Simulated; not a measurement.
C2H6BN (`BN=CC`), 10 atoms. The species carries charge 0 and has multiplicity 1. All runs use 2 threads of an Arm Neoverse V2 on a shared host. Correlated methods freeze the cores.

Task: How many basis functions does each run have, and how long does it take? RKS r2SCAN0-D4/def2-TZVPP energy; RKS PBE0-D4/def2-TZVP relaxation (7 steps); RKS PBE0-D4/def2-SVP energy; RKS ωB97M-V/def2-QZVPP energy; RKS PBE0-D4/def2-TZVP frequencies; RKS BLYP-D4/def2-TZVPP energy; RHF-CCSD(T)/def2-SVP energy; RKS B2PLYP (frozen core)/def2-TZVPP energy; direct RPA on PBE orbitals/def2-TZVPP energy; RKS ωB97M-V/def2-SVP energy; RKS PBE-QIDH (frozen core)/def2-TZVPP energy; RHF-CCSD(T)/def2-TZVPP energy. (Best estimate.)

Result: Computed: Other jobs shared the machine, so times are rough.

```tsv
level	job	functions	wall time	peak host memory (GiB)
RKS PBE0-D4/def2-SVP	energy	86	0.9 s	0.41
RKS BLYP-D4/def2-TZVPP	energy	208	1.8 s	0.2
RHF-CCSD(T)/def2-SVP	energy	86	2.5 s	0.41
RKS ωB97M-V/def2-SVP	energy	86	3.4 s	0.41
RKS r2SCAN0-D4/def2-TZVPP	energy	208	3.8 s	0.41
RKS B2PLYP (frozen core)/def2-TZVPP	energy	208	4 s	0.41
RKS PBE-QIDH (frozen core)/def2-TZVPP	energy	208	4 s	0.41
direct RPA on PBE orbitals/def2-TZVPP	energy	208	4.3 s	0.41
RKS ωB97M-V/def2-QZVPP	energy	408	15 s	1.1
RKS PBE0-D4/def2-TZVP	relaxation (7 steps)	160	18 s	0.29
RHF-CCSD(T)/def2-TZVPP	energy	208	57 s	2.9
RKS PBE0-D4/def2-TZVP	frequencies	160	100 s	0.41
```
